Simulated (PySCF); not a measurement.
In(H)2(Me)(PH3) (CH8InP), SMILES P.[CH3][InH2] (of its parts, which are bonded in the computed structure), neutral, multiplicity 1. Atoms are numbered in the order given.

```xyz
11

In     0.3694    -0.5922     0.0000
H      1.2606    -0.5289     1.5124
H      1.2606    -0.5289    -1.5124
C     -1.7219    -1.2605     0.0000
H     -1.7454    -2.3691     0.0000
H     -2.2549    -0.9057    -0.9036
H     -2.2549    -0.9057     0.9036
P     -0.1997     2.2045     0.0000
H     -0.9517     2.7923     1.0683
H     -0.9517     2.7923    -1.0683
H      0.8620     3.1656     0.0000
```

The structure is a stationary point at PBE-D3(BJ)/def2-SVP. The structure was generated by enumeration; whether it is a known compound was not checked. The def2 effective core potentials stand for the cores of In; spin–orbit coupling is left out.

Level of theory: PySCF 2.14.0 with PBE-D3(BJ)/def2-SVP.

Frequencies are harmonic and unscaled.

```json
[
 {"mode": "1", "ν (cm⁻¹)": "57", "IR (km/mol)": "0.4", "moving atoms (share of kinetic energy)": "C 45 %, H 34 %, P 11 %, In 9 %"},
 {"mode": "2", "ν (cm⁻¹)": "60", "IR (km/mol)": "0.0", "moving atoms (share of kinetic energy)": "H 96 %"},
 {"mode": "3", "ν (cm⁻¹)": "72", "IR (km/mol)": "0.0", "moving atoms (share of kinetic energy)": "H 99 %"},
 {"mode": "4", "ν (cm⁻¹)": "143", "IR (km/mol)": "6.1", "moving atoms (share of kinetic energy)": "P 69 %, In 23 %, H 8 %"},
 {"mode": "5", "ν (cm⁻¹)": "155", "IR (km/mol)": "0.0", "moving atoms (share of kinetic energy)": "H 97 %"},
 {"mode": "6", "ν (cm⁻¹)": "247", "IR (km/mol)": "5.6", "moving atoms (share of kinetic energy)": "H 83 %, P 14 %"},
 {"mode": "7", "ν (cm⁻¹)": "314", "IR (km/mol)": "32.5", "moving atoms (share of kinetic energy)": "H 95 %"},
 {"mode": "8", "ν (cm⁻¹)": "389", "IR (km/mol)": "1.2", "moving atoms (share of kinetic energy)": "H 92 %"},
 {"mode": "9", "ν (cm⁻¹)": "465", "IR (km/mol)": "55.8", "moving atoms (share of kinetic energy)": "C 64 %, H 23 %, In 12 %"},
 {"mode": "10", "ν (cm⁻¹)": "489", "IR (km/mol)": "120.0", "moving atoms (share of kinetic energy)": "H 94 %"},
 {"mode": "11", "ν (cm⁻¹)": "585", "IR (km/mol)": "121.2", "moving atoms (share of kinetic energy)": "H 97 %"},
 {"mode": "12", "ν (cm⁻¹)": "673", "IR (km/mol)": "116.5", "moving atoms (share of kinetic energy)": "H 84 %, C 15 %"},
 {"mode": "13", "ν (cm⁻¹)": "702", "IR (km/mol)": "59.5", "moving atoms (share of kinetic energy)": "H 83 %, C 16 %"},
 {"mode": "14", "ν (cm⁻¹)": "954", "IR (km/mol)": "89.6", "moving atoms (share of kinetic energy)": "H 92 %"},
 {"mode": "15", "ν (cm⁻¹)": "1076", "IR (km/mol)": "5.7", "moving atoms (share of kinetic energy)": "H 98 %"},
 {"mode": "16", "ν (cm⁻¹)": "1077", "IR (km/mol)": "8.0", "moving atoms (share of kinetic energy)": "H 98 %"},
 {"mode": "17", "ν (cm⁻¹)": "1128", "IR (km/mol)": "0.0", "moving atoms (share of kinetic energy)": "H 83 %, C 17 %"},
 {"mode": "18", "ν (cm⁻¹)": "1386", "IR (km/mol)": "0.9", "moving atoms (share of kinetic energy)": "H 95 %"},
 {"mode": "19", "ν (cm⁻¹)": "1387", "IR (km/mol)": "0.5", "moving atoms (share of kinetic energy)": "H 95 %"},
 {"mode": "20", "ν (cm⁻¹)": "1678", "IR (km/mol)": "307.5", "moving atoms (share of kinetic energy)": "H 99 %"},
 {"mode": "21", "ν (cm⁻¹)": "1682", "IR (km/mol)": "146.2", "moving atoms (share of kinetic energy)": "H 100 %"},
 {"mode": "22", "ν (cm⁻¹)": "2361", "IR (km/mol)": "41.7", "moving atoms (share of kinetic energy)": "H 98 %"},
 {"mode": "23", "ν (cm⁻¹)": "2390", "IR (km/mol)": "21.6", "moving atoms (share of kinetic energy)": "H 97 %"},
 {"mode": "24", "ν (cm⁻¹)": "2392", "IR (km/mol)": "21.6", "moving atoms (share of kinetic energy)": "H 97 %"},
 {"mode": "25", "ν (cm⁻¹)": "2979", "IR (km/mol)": "13.1", "moving atoms (share of kinetic energy)": "H 97 %"},
 {"mode": "26", "ν (cm⁻¹)": "3082", "IR (km/mol)": "6.2", "moving atoms (share of kinetic energy)": "H 91 %, C 9 %"},
 {"mode": "27", "ν (cm⁻¹)": "3094", "IR (km/mol)": "8.3", "moving atoms (share of kinetic energy)": "H 90 %, C 10 %"}
]
```
